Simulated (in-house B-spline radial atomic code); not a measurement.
Atomic self-consistent-field run: the plutonium ion Pu³⁺ (with a hole in an inner shell). Computed with a B-spline radial code for spherical atoms: Dirac-Kohn-Sham relativistic LDA, spherical fractional occupations, Fermi nucleus of rms radius 5.8948 fm.

Command:
```bash
python run_scf.py task.json out
```
Settings (nuclear radius in fm, mass in u):
```
Z                94
configuration    2s2 2p6 3s2 3p6 3d10 4s2 4p6 4d10 4f14 5s2 5p6 5d10 5f6 6s2 6p6 7s1
hamiltonian      dirac
method           lda_x_rel,vwn
spin_polarised   False
nucleus          fermi
rms_radius       5.8948
atomic_mass      244.0642
speed_of_light   137.035999084
```

Output (hartree, bohr):
```
 radial grid: 80 intervals, B-splines of order 8, outer radius 60 bohr

 iter        energy (Eh)    residual
    1      -20532.806730    2.35e+00
    2      -20543.399636    8.11e-01
    3      -20562.162346    1.52e-01
    4      -20562.657377    4.59e-02
    5      -20562.708490    1.68e-02
    6      -20562.716083    3.84e-03
    7      -20562.716287    1.88e-03
    8      -20562.716419    1.60e-04
    9      -20562.716419    1.69e-06
   10      -20562.716419    6.66e-08

 total energy                    -20562.71642
 kinetic                           24137.0379
 electron-nucleus                 -54527.0233
 Hartree                           10215.1415
 exchange-correlation               -387.8724

 first-order corrections (not in the total)
   Gaunt                            15.6848
   retardation                      -1.6069
   frequency dependence             -0.0755
   self-energy                       9.5197
   Uehling                          -2.0346
   Wichmann-Kroll                    0.1109
   recoil                            0.0310

 orbital      occ     eigenvalue          <r>       <r^2>       <1/r>     <1/r^2>     <1/r^3>       r_max    small
 2s1/2      2.000      -875.7026    0.0538883  0.00351245     32.9126     7511.87           -     0.04639  3.25e-02
 2p1/2      2.000      -856.1419     0.043086  0.00236319     33.1864     2495.99           -     0.03249  3.30e-02
 2p3/2      4.000      -689.4723    0.0535692    0.003498     23.8213     779.829     40419.7     0.04169  2.77e-02
 3s1/2      2.000      -225.6292     0.139919   0.0225678     12.0022     1799.71           -      0.1305  1.13e-02
 3p1/2      2.000      -214.2169     0.130304   0.0199341     11.9964     619.526           -      0.1197  1.14e-02
 3p3/2      4.000      -175.3886     0.149063   0.0258468     9.50688     196.646     10214.2      0.1379  9.77e-03
 3d3/2      4.000      -154.1046     0.127954   0.0192134     9.43501     112.417     1852.51      0.1054  9.71e-03
 3d5/2      6.000      -146.1339     0.133568   0.0208089     8.93446     98.2739     1392.33      0.1103  9.30e-03
 4s1/2      2.000       -59.8208     0.302372    0.103374     5.17186     501.232           -      0.2891  4.18e-03
 4p1/2      2.000       -54.1667     0.298194    0.101371     5.09663     171.006           -      0.2829  4.12e-03
 4p3/2      4.000       -43.8124      0.33476    0.127297     4.23553     54.9573        2761      0.3177  3.49e-03
 4d3/2      4.000       -33.9081     0.329033    0.124736     4.07124     30.2443     474.737      0.3041  3.30e-03
 4d5/2      6.000       -31.9618     0.340014    0.132958      3.8944     26.4747     346.665      0.3142  3.15e-03
 4f5/2      6.000       -18.7493     0.324853    0.123081     3.64861     16.0991     88.2754      0.2639  2.81e-03
 4f7/2      8.000       -18.2202     0.330173    0.126991     3.58203     15.4533     82.1463      0.2682  2.75e-03
 5s1/2      2.000       -14.5138     0.620166    0.430186     2.33777       135.5           -      0.5925  1.41e-03
 5p1/2      2.000       -12.1523     0.637931    0.457205     2.24164     44.3679           -      0.6035  1.33e-03
 5p3/2      4.000        -9.5492     0.715222    0.574258     1.91524     14.4666     691.571      0.6741  1.10e-03
 5d3/2      4.000        -5.8391     0.787004     0.70309     1.70249     7.06497     100.758      0.7183  9.02e-04
 5d5/2      6.000        -5.4338     0.814188    0.752423     1.63373     6.17476     72.4095      0.7415  8.51e-04
 5f5/2      2.571        -1.4034      1.13891     1.54918     1.15558     2.32252     9.88992      0.8994  4.55e-04
 5f7/2      3.429        -1.3468      1.16584     1.62549     1.12808     2.19961     8.99876      0.9162  4.37e-04
 6s1/2      2.000        -3.0780      1.34278     2.01048    0.999528     28.6851           -        1.24  3.58e-04
 6p1/2      2.000        -2.3422      1.46958     2.41882    0.903118     8.36317           -       1.331  2.98e-04
 6p3/2      4.000        -1.8840      1.68067      3.1618    0.769916     2.66752     117.456       1.515  2.29e-04
 7s1/2      1.000        -0.9278      3.01544     10.0725    0.423388     5.38097           -       2.803  7.80e-05
```

Cost of the run: 1.3 s on 1 thread of Arm Neoverse V2 (shared host).

For the Dirac Hamiltonian the kinetic term is c α·p + (β - 1)c².
